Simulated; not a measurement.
Task: The mean radii <r> (bohr) of the occupied orbitals of an atom or ion are listed with their occupations. All-electron calculation, Dirac Kohn-Sham, relativistic LDA (MacDonald-Vosko exchange, VWN5 correlation), spin-unpolarised, spherical densities, finite nucleus; Fermi nuclear charge, rms radius of each element as measured or else 0.836 A^(1/3) + 0.57 fm. Program: a radial shooting solver on a logarithmic mesh with Libxc functionals.

| orbital | occ. | <r> |
|---|---|---|
| 1s1/2 | 2 | 0.01288 |
| 2s1/2 | 2 | 0.05315 |
| 2p1/2 | 2 | 0.04275 |
| 2p3/2 | 4 | 0.05347 |
| 3s1/2 | 2 | 0.1383 |
| 3p1/2 | 2 | 0.1294 |
| 3p3/2 | 4 | 0.1485 |
| 3d3/2 | 4 | 0.1276 |
| 3d5/2 | 6 | 0.1331 |
| 4s1/2 | 2 | 0.2964 |
| 4p1/2 | 2 | 0.2932 |
| 4p3/2 | 4 | 0.3284 |
| 4d3/2 | 4 | 0.3209 |
| 4d5/2 | 6 | 0.3308 |
| 4f5/2 | 6 | 0.3104 |
| 4f7/2 | 8 | 0.3150 |

Name the element and its charge. Open shells, if any, fill j = l - 1/2 first.

Result: Z = 96, curium, charge +36: Cm36+ in [Kr] 4d10 4f14. The 1s radius gives Z: for a bare nucleus <r> = (2 gamma + 1)/(2Z) with gamma = sqrt(1 - (Z/c)^2), 0.01264 bohr for Z = 96, and screening makes it slightly larger (0.01288 here). The occupations add up to 60, and the charge is Z minus that.

Time and hardware: the calculation behind this took 0.12 s on one thread (processor not recorded).
